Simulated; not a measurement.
Ionisation ladder of francium, from Fr XLV to Fr LXVI. Each ion is in the ground configuration listed by NIST, and IE = E(next ion) - E(this ion). Calculated with a radial shooting solver on a logarithmic mesh with Libxc functionals: scalar-relativistic Kohn-Sham, PBE, spin-polarised, spherical densities, finite nucleus; open shells are filled with parallel spins first (spin-orbit coupling, left out, can overturn this in heavy ions); Fermi nuclear charge, rms radius 5.6951 fm.

\begin{tabular}{lrrrrrrrrr}
species & configuration & E (hartree) & IE, Delta-SCF (eV) & -e(HOMO) (eV) & HOMO & <r> HOMO (bohr) & IE, NIST (eV) & kind & error (eV) \\ \hline
Fr XLV & [Kr] 4d7 & -22988.8641 & 2331.9 & 2300.8 & 4d down & 0.340 & 2317 & theory & +14.9 \\
Fr XLVI & [Kr] 4d6 & -22903.1678 & 2397.3 & 2366.1 & 4d down & 0.338 & 2384 & theory & +13.3 \\
Fr XLVII & [Kr] 4d5 & -22815.0691 & 2480.4 & 2448.3 & 4d up & 0.336 & 2450 & theory & +30.4 \\
Fr XLVIII & [Kr] 4d4 & -22723.9157 & 2548.1 & 2515.7 & 4d up & 0.334 & 2564 & theory & -15.9 \\
Fr XLIX & [Kr] 4d3 & -22630.2761 & 2616.1 & 2583.6 & 4d up & 0.332 & 2631 & theory & -14.9 \\
Fr L & [Kr] 4d2 & -22534.1368 & 2684.4 & 2651.8 & 4d up & 0.330 & 2706 & theory & -21.6 \\
Fr LI & [Kr] 4d1 & -22435.4868 & 2752.9 & 2720.2 & 4d up & 0.328 & 2774 & theory & -21.1 \\
Fr LII & [Kr] & -22334.3181 & 3114.1 & 3082.6 & 4p & 0.329 & 3049 & theory & +65.1 \\
Fr LIII & [Ar] 3d10 4s2 4p5 & -22219.8763 & 3181.3 & 3150.0 & 4p down & 0.328 & 3115 & theory & +66.3 \\
Fr LIV & [Ar] 3d10 4s2 4p4 & -22102.9658 & 3247.7 & 3216.8 & 4p down & 0.326 & 3190 & theory & +57.7 \\
Fr LV & [Ar] 3d10 4s2 4p3 & -21983.6138 & 3333.8 & 3301.5 & 4p up & 0.325 & 3257 & theory & +76.8 \\
Fr LVI & [Ar] 3d10 4s2 4p2 & -21861.0990 & 3402.3 & 3370.3 & 4p up & 0.323 & 3556 & theory & -153.7 \\
Fr LVII & [Ar] 3d10 4s2 4p1 & -21736.0651 & 3470.1 & 3438.5 & 4p up & 0.322 & 3635 & theory & -164.9 \\
Fr LVIII & [Ar] 3d10 4s2 & -21608.5415 & 3847.7 & 3814.7 & 4s & 0.310 & 3828 & theory & +19.7 \\
Fr LIX & [Ar] 3d10 4s1 & -21467.1413 & 3925.7 & 3892.3 & 4s up & 0.309 & 3907 & semi-emp. & +18.7 \\
Fr LX & [Ar] 3d10 & -21322.8756 & 6427.5 & 6353.2 & 3d & 0.143 & 6365 & theory & +62.5 \\
Fr LXI & [Ar] 3d9 & -21086.6697 & 6584.7 & 6509.9 & 3d down & 0.143 & 6516 & theory & +68.7 \\
Fr LXII & [Ar] 3d8 & -20844.6871 & 6742.8 & 6667.6 & 3d down & 0.142 & 6678 & theory & +64.8 \\
Fr LXIII & [Ar] 3d7 & -20596.8949 & 6901.6 & 6826.1 & 3d down & 0.141 & 6849 & theory & +52.6 \\
Fr LXIV & [Ar] 3d6 & -20343.2668 & 7060.9 & 6985.2 & 3d down & 0.140 & 7013 & theory & +47.9 \\
Fr LXV & [Ar] 3d5 & -20083.7851 & 7266.7 & 7188.3 & 3d up & 0.139 & 7172 & theory & +94.7 \\
Fr LXVI & [Ar] 3d4 & -19816.7372 & 7432.0 & 7353.2 & 3d up & 0.138 & 7500 & theory & -68.0 \\
\end{tabular}

Reference values: NIST Atomic Spectra Database (exp. = measured, semi-emp. = semi-empirical, theory = theoretical value adopted there). The ionisation energy per charge of the ion left behind rises most, in proportion, at Fr LX ([Ar] 3d10), from 66.537 to 107.12 eV. Open shells are spherical and high-spin; term and fine-structure splittings are not resolved. Spin-orbit splitting is averaged out at the scalar-relativistic level.

Timing: 23 timed runs behind this took 0.13 to 0.2 s of wall time each (median 0.18 s), on one thread (processor not recorded).
